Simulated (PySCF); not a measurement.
Compound: C3H6Se.
SMILES with atom numbers: `[CH2:1]=[CH:2][Se:3][CH3:4]` (hydrogens: H5, H6 on C1; H7 on C2; H8, H9, H10 on C4)

Computed with PySCF 2.14.0, PBE0-D3(BJ)/def2-SVP geometry optimisation, gas phase.

Q: Give the optimised bond lengths and angles.

A: 
```csv
bond,length (Å)
C1=C2,1.335
C2–Se3,1.890
Se3–C4,1.941
C1–H5,1.094
C1–H6,1.092
C2–H7,1.096
"C4–H8, C4–H9, C4–H10",1.098
```

Bonds in one row agree within 0.01 Å and their mean is given. A selection of angles:
```csv
angle,degrees
C2–C1–H5,122.5
C2–C1–H6,120.3
H5–C1–H6,117.2
C1–C2–Se3,124.7
C1–C2–H7,120.9
Se3–C2–H7,114.4
C2–Se3–C4,97.6
Se3–C4–H8,110.8
Se3–C4–H10,106.7
H8–C4–H9,110.5
H8–C4–H10,109.0
```

Torsions: C1–C2–Se3–C4 -171° (antiperiplanar). The mirror-image conformer, all signs reversed, is as good.

The 2 C–Se bonds span 1.890 Å (C2–Se3, drawn single) to 1.941 Å (Se3–C4, drawn single), a spread of 0.051 Å.

Whether it is a minimum is left open (no frequencies). The numbers are those of one conformer.

Timing: the PBE0-D3(BJ)/def2-SVP geometry optimisation behind this (10 atoms in its input) took 16 s on one thread of AMD EPYC 7B13, with a peak memory of 0.43 GiB. The host was shared with other jobs, which can slow a run.
